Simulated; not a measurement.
Values are calculated unless marked as measured or tabulated.
The thorium ion Th74+, 16 electrons, occupied as [Ne] 3s2 3p4.

Level of theory: scalar-relativistic Kohn-Sham, PBE, spin-polarised, spherical densities, finite nucleus; open shells are filled with parallel spins first (spin-orbit coupling, left out, can overturn this in heavy ions); Fermi nuclear charge, rms radius 5.7848 fm (a radial shooting solver on a logarithmic mesh with Libxc functionals).

Energy parts (hartree):
total: -19512.9381
kinetic: 23675.7172
electron-nucleus: -44621.4755
Hartree: 1647.7168
exchange-correlation: -214.8965

Orbitals (lengths in bohr, moments of r in powers of bohr; <r^-3> diverges for s and p1/2; r(max) is where P^2 peaks; r(90%) holds 90 % of the orbital's charge):
[
 {"orbital": "1s up", "occ.": "1", "eigenvalue (hartree)": "-4282.901", "<r^-3>": "-", "r(90%)": "0.0260", "r(max)": "0.008453", "<r^4>": "2.198e-07"},
 {"orbital": "1s down", "occ.": "1", "eigenvalue (hartree)": "-4282.545", "<r^-3>": "-", "r(90%)": "0.0260", "r(max)": "0.008452", "<r^4>": "2.198e-07"},
 {"orbital": "2s up", "occ.": "1", "eigenvalue (hartree)": "-984.3195", "<r^-3>": "-", "r(90%)": "0.0915", "r(max)": "0.04974", "<r^4>": "0.00002909"},
 {"orbital": "2s down", "occ.": "1", "eigenvalue (hartree)": "-984.0782", "<r^-3>": "-", "r(90%)": "0.0914", "r(max)": "0.04975", "<r^4>": "0.00002906"},
 {"orbital": "2p up", "occ.": "3", "eigenvalue (hartree)": "-863.6128", "<r^-3>": "44200", "r(90%)": "0.0884", "r(max)": "0.04216", "<r^4>": "0.00002543"},
 {"orbital": "2p down", "occ.": "3", "eigenvalue (hartree)": "-863.2653", "<r^-3>": "44190", "r(90%)": "0.0884", "r(max)": "0.04217", "<r^4>": "0.00002541"},
 {"orbital": "3s up", "occ.": "1", "eigenvalue (hartree)": "-392.5236", "<r^-3>": "-", "r(90%)": "0.209", "r(max)": "0.1356", "<r^4>": "0.0008096"},
 {"orbital": "3s down", "occ.": "1", "eigenvalue (hartree)": "-391.5143", "<r^-3>": "-", "r(90%)": "0.209", "r(max)": "0.1356", "<r^4>": "0.0008118"},
 {"orbital": "3p up", "occ.": "3", "eigenvalue (hartree)": "-357.6961", "<r^-3>": "12560", "r(90%)": "0.214", "r(max)": "0.1360", "<r^4>": "0.0008764"},
 {"orbital": "3p down", "occ.": "1", "eigenvalue (hartree)": "-356.6962", "<r^-3>": "12550", "r(90%)": "0.214", "r(max)": "0.1360", "<r^4>": "0.0008794"}
]

The highest occupied level is 3p down at -9706.2 eV. Summed over all electrons, <r^2> = 0.1733 bohr^2, which gives a Langevin (diamagnetic) susceptibility term of -0.137 x 10^-6 cm^3/mol. The electron density at the nucleus is 5.712e+06 e/bohr^3 (large components only). The spin density at the nucleus is -163.2 e/bohr^3 (1s -311.0, 2s 62.1, 3s 85.7). The density falls to 0.001 e/bohr^3 at r = 0.46 bohr. Spin moment in Bohr magnetons: 2.

Timing: the run behind this took 0.11 s (wall time) on one thread (processor not recorded).
